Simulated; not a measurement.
A set of 12 reactions (substitution), with CCSD(T)/CBS values in kJ/mol:

```json
{"reaction": "`CC(C)C(C)(C)O` + H–F → `CC(C)(O)F` + `CCC`", "ΔE": "1.6"}
{"reaction": "`CC([SiH3])[SeH]` + HBr → `CC([SiH3])Br` + H₂Se", "ΔE": "7.3"}
{"reaction": "`N=C([SiH3])I` + `[NH2][GaH2]` → `N=C(I)[NH][GaH2]` + SiH₄", "ΔE": "8.1"}
{"reaction": "`C=CCCO` + `[OH][GaH][F]` → `OC[O][GaH][F]` + `C=CC`", "ΔE": "-11.7"}
{"reaction": "`[GeH3][O][CH2][InH2]` + NH₃ → `N[CH2][InH2]` + `[OH][GeH3]`", "ΔE": "-10.9"}
{"reaction": "`C=NC(F)[SiH3]` + `O[SiH3]` → `C=NC(F)O[SiH3]` + SiH₄", "ΔE": "20.4"}
{"reaction": "`O=COC(F)Cl` + `OC(F)(F)F` → `O=COC(F)(F)F` + `OC(F)Cl`", "ΔE": "11.8"}
{"reaction": "`C#CC(C)N` + `OCS` → `C#CSCO` + `CCN`", "ΔE": "8.1"}
{"reaction": "`CC[Si](O)(F)F` + `B1CN1` → `CCN1BC1` + `O[SiH](F)F`", "ΔE": "48.5"}
{"reaction": "`CC(CF)CF` + `N[SiH](S)Cl` → `CN[SiH](S)Cl` + `FCCCF`", "ΔE": "42.9"}
{"reaction": "`C[CH2][InH][O][SiH3]` + `C#CO` → `C#COCC` + `[SiH3][O][InH2]`", "ΔE": "48.0"}
{"reaction": "`[SiH3]C[Te][SiH3]` + HCl → `[SiH3][Te]CCl` + SiH₄", "ΔE": "79.6"}
```

Isolated molecules relaxed with PBE0-D4/def2-TZVP; ΔE leaves out vibrations. CBS: MP2 limit from def2 TZ/QZ plus the TZ coupled-cluster correction, frozen cores. This one scheme is used for every species. Functionals use def2-TZVPP. B3LYP here is the variant with VWN-RPA as its local correlation; programs differ in this. def2 core potentials past Kr. For Br, Ga, Ge, I, In, Se, Te outer-core shells are correlated without core-valence functions, which leaves a few kJ/mol of doubt a bond. Scalar relativity is left out up to krypton. One conformer a species, not always the lowest. Close contacts that the SMILES don't draw, and that count in the energies: Ga···O 2.12 Å in `OC[O][GaH][F]`.

(1) Give the mean, mean absolute and largest difference (level minus CCSD(T)/CBS, kJ/mol) for: r2SCAN-D4, ωB97X-V, ωB97M-V, r2SCAN, PBE0, B3LYP, HF/def2-TZVPP, MP2/def2-TZVPP, SCS-MP2/def2-TZVPP, CCSD/def2-TZVPP, HF/def2-QZVPP, SCS-MP2/def2-QZVPP, HF/CBS(def2), CCSD/CBS(def2). (Estimate.)

The largest T1 diagnostic in the set is 0.015, for `[SiH3][O][InH2]` (customary mark 0.02).

CCSD(T)/CBS is a level of theory with its own doubt, and the functionals carry their triple-zeta basis error, so these figures describe this set and don't rank the functionals.

Results:

(1) The program gave:
```
             level   mean  mean absolute  largest
         r2SCAN-D4   -5.8            6.7    -24.1
           ωB97X-V   -6.0            6.2    -20.3
           ωB97M-V   -3.6            4.5    -15.8
            r2SCAN   -6.5            7.3    -28.9
              PBE0   -6.5            6.6    -28.6
             B3LYP   -9.5            9.7    -44.9
     HF/def2-TZVPP  -13.3           14.4    -54.8
    MP2/def2-TZVPP    0.5            3.3      9.2
SCS-MP2/def2-TZVPP   -3.0            3.3     -6.5
   CCSD/def2-TZVPP   -2.6            3.4     -9.3
     HF/def2-QZVPP  -13.1           14.2    -54.5
SCS-MP2/def2-QZVPP   -1.7            2.0     -5.6
      HF/CBS(def2)  -13.0           14.1    -54.5
    CCSD/CBS(def2)   -0.6            1.3     -5.9
```

Wall-clock times of runs on species here (2 to 21 atoms): PBE0-D4/def2-TZVPP single point (46 runs), 0.15 to 4.5 s each on 2 to 4 threads, plus one NVIDIA H100 GPU for 2 of the runs; wB97X-V/def2-TZVPP single point (46 runs), 0.4 to 11 s each on 2 to 4 threads, plus one NVIDIA H100 GPU for 2 of the runs; wB97M-V/def2-TZVPP single point (46 runs), 0.55 to 17 s each on 2 to 4 threads, plus one NVIDIA H100 GPU for 2 of the runs; CCSD(T)/def2-QZVPP single point (11 runs), 0.75 s to 8.6 min each on 2 to 4 threads, plus one NVIDIA H100 GPU for one of the runs; MP2/def2-QZVPP single point (35 runs), 4.3 to 44 s each on 2 to 4 threads, plus one NVIDIA H100 GPU for 2 of the runs; PBE0-D4/def2-TZVP vibrational analysis (41 runs), 1.2 s to 4.5 min each on 2 to 4 threads, plus one NVIDIA H100 GPU for one of the runs. They ran on various AMD EPYC, Arm Neoverse and Intel Xeon processors (where recorded). Some hosts and some GPUs were shared, so the times are rough. The program was a development build.
